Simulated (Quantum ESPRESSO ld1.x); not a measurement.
Valence configurations of Cf II (all share [Rn]). All-electron calculation, Dirac Kohn-Sham, revPBE, spin-unpolarised, spherical densities, point nucleus; open shells fill j = l - 1/2 first. Program: ld1.x of Quantum ESPRESSO 7.5. Energies are relative to 5f10 7s1; eigenvalues in eV.

| valence | E (eV) | e(5f5/2) | e(5f7/2) | e(6d3/2) | e(7p1/2) | e(7p3/2) |
|---|---|---|---|---|---|---|
| 5f10 7s1 | 0.000 | -11.193 | -9.585 | - | - | - |
| 5f9.5 7s1.5 | 0.649 | -13.858 | -12.199 | - | - | - |
| 5f9 7s2 | 2.278 | -16.684 | -14.973 | - | - | - |
| 5f9.5 7s1 7p0.5 | 2.470 | -14.425 | -12.764 | - | -6.613 | - |
| 5f10 6d1 | 2.603 | -10.043 | -8.441 | -5.984 | - | - |
| 5f9 6d1 7s1 | 4.167 | -15.141 | -13.437 | -7.951 | - | - |
| 5f9 7s1 7p1 | 6.177 | -17.782 | -16.068 | - | -7.365 | - |
| 5f9 6d2 | 6.305 | -13.770 | -12.072 | -7.085 | - | - |
| 5f8.5 7s1 7p1.5 | 11.197 | -21.234 | -19.467 | - | -8.067 | - |
| 5f6.5 7s1 7p3.5 | 48.900 | -36.851 | -34.874 | - | -11.098 | -8.872 |

NIST lists [Rn] 5f10 7s1 as the ground configuration; this level of theory agrees among the configurations tried. The energies are those of spherical spin-averaged densities, not of single terms.

Time and hardware: 10 timed runs behind this took 1.4 to 2.1 s of wall time each (median 1.8 s), on one thread (processor not recorded).
